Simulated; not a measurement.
These are the eigenvalues of the occupied orbitals of an atom or ion with whole-number occupations (eV). Method: scalar-relativistic Kohn-Sham, PBE, spin-unpolarised, spherical densities, finite nucleus; Fermi nuclear charge, rms radius of each element as measured or else 0.836 A^(1/3) + 0.57 fm; computed with a radial shooting solver on a logarithmic mesh with Libxc functionals.

| orbital | eigenvalue |
|---|---|
| 1s | -122174.5 |
| 2s | -23034.33 |
| 2p | -19005.43 |
| 3s | -5855.536 |
| 3p | -4742.310 |
| 3d | -3804.669 |
| 4s | -1509.569 |
| 4p | -1146.009 |
| 4d | -789.9306 |
| 4f | -416.5555 |
| 5s | -336.6811 |
| 5p | -223.0443 |
| 5d | -106.0052 |
| 6s | -48.8895 |
| 6p | -22.3965 |
| 7s | -3.8458 |
| 5f | -1.9894 |

Which element is it, and in what charge state? The configuration may be excited.

Answer. Z = 94, plutonium, charge 0: Pu in [Rn] 5f6 7s2. The list shows which subshells hold electrons but not how many an open one holds; the 1s level, -4489.8 hartree, gives Z - s = 94.8 by -(Z - s)^2/2, which with screening and relativity narrows Z to a few neighbours, and the depths of the outer levels then fix element, charge and occupations together.

Timing: the calculation behind this took 0.15 s on one thread (processor not recorded).
